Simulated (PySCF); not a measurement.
## From a computed spectrum to the compound

A species of 5 atoms with charge 1 has these harmonic modes (PBE0, small Gaussian bases with core potentials, PySCF 2.14.0):

```tsv
cm⁻¹	km/mol	symmetry
128	6.9	b1
350	2.7	b2
404	35.2	a1
636	2.7	b2
799	33.0	b1
806	125.6	a1
947	115.4	a1
1030	227.8	b2
2013	583.7	a1
```

Problem. Which species is it, and in which structure?

Solution. [Pm(CO3)]+ (singlet in the valence; each metal's 4f electrons, 4 of them, lie in its core potential, out of spins and levels):
```xyz
5

Pm    0.0000    0.0000   -0.7167
O     1.0986    0.0000    1.0305
O    -1.0986    0.0000    1.0305
C     0.0000    0.0000    1.8619
O     0.0000    0.0000    3.0357
```
Ideal gas at 298.15 K and 1 bar: S = 319.9 J/(mol K), Cp = 66.8 J/(mol K), H − H(0 K) = 14.4 kJ/mol (rigid rotor, harmonic modes, spin degeneracy alone, that of the 4f electrons in the core included). An lcecp potential fixes the number of 4f electrons, so in runs with it no electron can move into or out of that shell.
 Other answers can fit too; this one was computed.
